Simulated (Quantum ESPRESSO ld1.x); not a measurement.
Spin polarisation of the 5f4 shell in the uranium ion U2+. Start: [Rn] 5f(up 2, down 2); electrons of 5f are moved from spin down to spin up, other shells keep equal spins. Calculated with ld1.x of Quantum ESPRESSO 7.5: scalar-relativistic Kohn-Sham, LDA (Slater exchange, Perdew-Wang correlation), spin-polarised, spherical densities, point nucleus.

moment (Bohr magnetons)  E - E(0) (eV)  e(5f up) (eV)  e(5f down) (eV)  6p down minus up (eV)  6s down minus up (eV)
0                                0.000        -13.595          -13.595                  0.000                  0.000
1                               -0.115        -13.809          -13.351                  0.400                  0.494
2                               -0.458        -13.995          -13.079                  0.801                  0.988
3                               -1.032        -14.151          -12.777                  1.204                  1.483
4                               -1.834        -14.277          -12.444                  1.611                  1.980

At moment 4 the spin-polarisation energy is -1.834 eV and the 5f exchange splitting 1.833 eV, that is 0.458 eV per Bohr magneton; E = -I m^2/4 would give I = 0.459 eV.

Run times: 5 timed runs behind this took 1 to 1.6 s of wall time each (median 1.5 s), on one thread (processor not recorded).
